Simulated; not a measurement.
Polarisability of neutral iodine, [Kr] 4d10 5s2 5p5, at imaginary frequency. All-electron calculation, non-relativistic Kohn-Sham, LDA (Slater exchange, VWN5 correlation), spin-polarised, spherical densities, point nucleus; open shells are filled with parallel spins first (spin-orbit coupling, left out, can overturn this in heavy ions); relativity is left out, which matters for an element this heavy. Program: a radial shooting solver on a logarithmic mesh with Libxc functionals. Response by self-consistent Sternheimer equations with the Hartree and adiabatic LDA kernel.

w (hartree),alpha1(iw) (bohr^3)
0.00266,34.17
0.0143,34.12
0.0360,33.85
0.0697,33.03
0.118,31.15
0.186,27.75
0.280,22.84
0.413,17.11
0.605,11.61
0.892,7.181
1.35,4.103
2.12,2.181
3.59,1.031
6.94,0.3730
17.5,0.08083

Static values: alpha1 = 34.17 bohr^3 (5.063 angstrom^3; uncoupled 55.99). C6 = 373.1, triple-dipole C9 = 9105 atomic units. One-pole (London) frequency 4 C6 / (3 alpha1^2) = 0.426 hartree, against 0.258 for minus the highest occupied eigenvalue. The dipole shielding factor is 1.000, as the force sum rule N/Z = 1.000 demands. Recommended static value: 32.9 bohr^3 (Schwerdtfeger and Nagle, 2023 table).

The run behind this took 1.5 s of wall time on one thread (processor not recorded).
